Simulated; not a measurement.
Reactions of `O[SiH2][AlH][F]`.

Computed with an electronic-structure code on PBE0-D4/def2-TZVP structures; ΔE is electronic, products minus reactants. CCSD(T)/CBS adds triple-zeta CCSD(T) − MP2 to the extrapolated MP2 energy (def2 sets, frozen cores). This one scheme is used for every species, atoms too. Functionals use def2-TZVPP. No spin–orbit coupling; open shells (•) take unrestricted orbitals. Spin–orbit coupling would lower the free atoms: a little for Al, F, O, Si. For Se outer-core shells are correlated without core-valence functions, so the limit isn't a true one: a few kJ/mol of doubt a bond, and 10 to 20 or more in all where bonds break to atoms. Scalar relativity is left out up to krypton. Each species was taken in one conformer, which may not be the lowest.

| reaction | HF/CBS(def2) (kJ/mol) | ωB97M-V (kJ/mol) | CCSD/CBS(def2) (kJ/mol) | CCSD(T)/CBS(def2) (kJ/mol) |
| --- | --- | --- | --- | --- |
| `O[SiH2][AlH][F]` + `N[SiH3]` → `[F][AlH][NH][SiH3]` + `O[SiH3]` | -130 | -122 | -121 | -120 |
| `O[SiH2][AlH][F]` + SiH₄ → `O[SiH2][AlH][SiH3]` + H–F | 211 | 191 | 186 | 183 |
| `O[SiH2][AlH][F]` + HCl → `[F][AlH][SiH2]Cl` + H₂O | -13 | -17 | -19 | -20 |
| `O[SiH2][AlH][F]` + H₂Se → `[F][AlH][SeH]` + `O[SiH3]` | -144 | -135 | -136 | -135 |
| `O[SiH2][AlH][F]` + H₂S → `O[SiH2]S` + `[F][AlH2]` | -86 | -85 | -79 | -80 |
| `O[SiH2][AlH][F]` → Al• + F• + 4 H• + O• + Si• | 1955 | 2640 | 2629 | 2662 |
| `O[SiH2][AlH][F]` + `O[SiH2][SiH2]Cl` → `O[SiH2][AlH][Cl]` + `O[SiH2][SiH2]F` | -21 | -8 | -10 | -8 |
| `O[SiH2][AlH][F]` + HCl → `O[SiH2][AlH][Cl]` + H–F | 24 | 17 | 17 | 15 |
| `O[SiH2][AlH][F]` + `C[SiH2]O` → `C[SiH](O)[SiH2]O` + `[F][AlH2]` | 9 | -1 | 4 | 2 |
| `O[SiH2][AlH][F]` + H₂O → `[OH][AlH][SiH2]O` + H–F | 60 | 52 | 53 | 51 |

Largest T1 diagnostic: 0.018, for Al•.

Wall times of runs on species here (2 to 13 atoms): PBE0-D4/def2-TZVPP single point (21 runs), 0.15 to 4.7 s each; PBE0-D4/def2-TZVP vibrational analysis (18 runs), 0.8 s to 2.4 min each. They ran on 2 to 4 threads of various AMD EPYC, Arm Neoverse and Intel Xeon processors (where recorded). Some hosts were shared, so the times are rough. The program was a development build.
